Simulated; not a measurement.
Results of a calculation; reference values are marked as such.
All-electron atom: Co in [Ar] 3d7 4s2 (the NIST ground configuration). Code: a radial shooting solver on a logarithmic mesh with Libxc functionals. Model: Dirac Kohn-Sham, PBE, spin-unpolarised, spherical densities, finite nucleus; open shells fill j = l - 1/2 first; Fermi nuclear charge, rms radius 3.7875 fm.

Unscreened Slater integrals over Kohn-Sham orbitals (eV). Large and small components are both included.

integral,value
"F0(4s1/2,4s1/2)",8.5197
"F0(4s1/2,3d5/2)",10.899
"G2(4s1/2,3d5/2)",1.3298
"F0(4s1/2,3d3/2)",10.907
"G2(4s1/2,3d3/2)",1.3119
"F0(4s1/2,3p3/2)",11.173
"G1(4s1/2,3p3/2)",0.55970
"F0(3d5/2,3d5/2)",23.946
"F2(3d5/2,3d5/2)",10.764
"F4(3d5/2,3d5/2)",6.6406
"F0(3d5/2,3d3/2)",24.023
"F2(3d5/2,3d3/2)",10.801
"G2(3d5/2,3d3/2)",10.793
"G4(3d5/2,3d3/2)",6.6593
"F0(3d5/2,3p3/2)",26.593
"F2(3d5/2,3p3/2)",12.318
"G1(3d5/2,3p3/2)",15.241
"G3(3d5/2,3p3/2)",9.1821
"F0(3d3/2,3d3/2)",24.101
"F2(3d3/2,3d3/2)",10.840
"F0(3d3/2,3p3/2)",26.688
"F2(3d3/2,3p3/2)",12.370
"G1(3d3/2,3p3/2)",15.299
"G3(3d3/2,3p3/2)",9.2191
"F0(3p3/2,3p3/2)",30.046
"F2(3p3/2,3p3/2)",14.994

The calculation behind this took 0.09 s of wall time on one thread (processor not recorded).
